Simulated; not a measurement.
Coupled-cluster diagnostics for the cluster Ga2Sb⁺ (the lowest singlet isomer of a short search).

Geometry of the singlet (r2SCAN-D4/def2-TZVP):

```xyz
3

Ga   -0.377   -2.169    1.327
Ga    0.886    2.375   -0.428
Sb   -0.509   -0.206   -0.899
```

In the def2 sets Sb takes a core potential; there is no spin–orbit coupling. Correlated methods freeze 22 core orbitals; core or outer-core shells of Ga, Sb are correlated, in sets that lack core-valence functions. At PBE0-D4/def2-TZVP a triplet of charge 1 lies 0.99 eV below the restricted singlet, each at its own geometry. The structure comes from a short search, and lower isomers may exist.

Question: Estimate the CCSD(T) correlation energy, the shares of MP2 and (T), T1 and the reference's ⟨S²⟩ for: charge 1, singlet, own geometry in def2-TZVPP; and the rough time on 4 threads of Arm Neoverse V2 on a shared host.

Answer: 
```tsv
state	basis	correlation (eV)	MP2 share (%)	(T) share (%)	T1	⟨S²⟩ (pure)	wall time	remarks
charge 1, singlet, own geometry	def2-TZVPP	-19.380	96.2	3.9	0.013	0.00 (0.00)	52 s	restricted SCF unstable
```
Customary marks for T1 are 0.02 (closed shells), 0.045 (open shells) and about 0.05 (3d metals). T1 stays under 0.02 throughout.
